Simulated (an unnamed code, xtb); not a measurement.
PBE against CCSD(T) for BiH3, multiplicity 1. Each level is taken at its own relaxed geometries (xtb for GFN1-xTB, GFN2-xTB; the unnamed code for the rest; where no basis is named, def2-TZVP with def2 ECPs; correlated levels with the program's default frozen cores; DFT functionals carry a dispersion term only where D3 is named).

The structure compared is the lowest at CCSD(T) among those that both levels reach and that pass the checks made (modes over 15 cm⁻¹, clear bonding, no singlet with degenerate open orbitals and, where defined, T1 under 0.022 for singlets or 0.03 for open shells and <S²> within 0.1 of the pure value). Its geometry at CCSD(T):

```xyz
4

Bi    -0.1521    -0.7550     0.0000
H     -0.6651     0.3959     1.2647
H     -0.6651     0.3959    -1.2647
H      1.4823    -0.0368     0.0000
```
Charge 0, spin multiplicity 1.

| quantity | GFN1-xTB | GFN2-xTB | HF | PBE | r2SCAN | MP2 | CCSD(T) |
|---|---|---|---|---|---|---|---|
| D3h saddle (trigonal planar; mode on H atoms) above the C3v minimum (kcal/mol) | - | - | 61.9 | … | 60.9 | 59.2 | 60.4 |
| mean Bi–H bond (Å) | 1.768 | 1.771 | 1.774 | … | 1.790 | 1.768 | 1.785 |
| highest mode (cm⁻¹) | 1783 | 1794 | 1926 | … | 1823 | 1925 | 1836 |
| harmonic zero-point energy (kcal/mol) | 11.28 | 11.18 | 11.90 | … | 11.11 | 11.63 | 11.16 |

Q: Estimate the withheld PBE values from the levels shown.

A: 
- D3h saddle (trigonal planar; mode on H atoms) above the C3v minimum (kcal/mol), PBE: 60.5
- mean Bi–H bond (Å), PBE: 1.806
- highest mode (cm⁻¹), PBE: 1763
- harmonic zero-point energy (kcal/mol), PBE: 10.70

PBE − CCSD(T): D3h saddle (trigonal planar; mode on H atoms) above the C3v minimum (kcal/mol) +0.1; mean Bi–H bond (Å) +0.021; highest mode (cm⁻¹) -73; harmonic zero-point energy (kcal/mol) -0.46.

A dash: that level gave no like point that passes the checks.

Energy differences are electronic, without zero-point terms. The ab initio and DFT runs are restricted. Only some starts were tried; other isomers or loose complexes may lie lower. Modes are matched by rank, not by symmetry. 

CCSD(T) is a level with limits of its own, so these are differences from it and not errors. Differences are taken before rounding.
Spin–orbit coupling is left out, which matters for heavy atoms.
CCSD(T): Frozen orbitals beyond the core potentials: 4.
Bonds are judged by distance (1.2 times the sum of covalent radii, 1.32 for bridging hydrogen, 1.5 where pieces are held stiffly; atoms across a flat four-ring of two O, N, S or halogen bridges, and doubly bridged s-block atoms, are not joined).
